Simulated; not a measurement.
Values are calculated unless marked as measured or tabulated.
Problem. The mean radii <r> (bohr) of the occupied orbitals of an atom or ion are listed with their occupations. Level of theory: Dirac Kohn-Sham, relativistic LDA (MacDonald-Vosko exchange, VWN5 correlation), spin-unpolarised, spherical densities, finite nucleus; Fermi nuclear charge, rms radius of each element as measured or else 0.836 A^(1/3) + 0.57 fm (a radial shooting solver on a logarithmic mesh with Libxc functionals).

orbital  occ.      <r>
1s1/2       2  0.01512
2s1/2       2  0.06281
2p1/2       2  0.05125
2p3/2       4  0.06063
3s1/2       2   0.1632
3p1/2       2   0.1538
3p3/2       4   0.1708
3d3/2       4   0.1477
3d5/2       6   0.1529
4s1/2       2   0.3578
4p1/2       2   0.3573
4p3/2       4   0.3926
4d3/2       4   0.3930
4d5/2       6   0.4040
4f5/2       6   0.4044
4f7/2       8   0.4102
5s1/2       2   0.7712
5p1/2       2   0.8125
5p3/2       4   0.8970
5d3/2       4    1.059
5d5/2       6    1.094
6s1/2       2    1.868
6p1/2       2    2.232
6p3/2       4    2.596

Name the element and its charge. Open shells, if any, fill j = l - 1/2 first.

Solution. Z = 86, radon, charge 0: Rn in [Rn]. The 1s radius gives Z: for a bare nucleus <r> = (2 gamma + 1)/(2Z) with gamma = sqrt(1 - (Z/c)^2), 0.01487 bohr for Z = 86, and screening makes it slightly larger (0.01512 here). The occupations add up to 86, and the charge is Z minus that.

The run behind this took 0.18 s of wall time on one thread (processor not recorded).
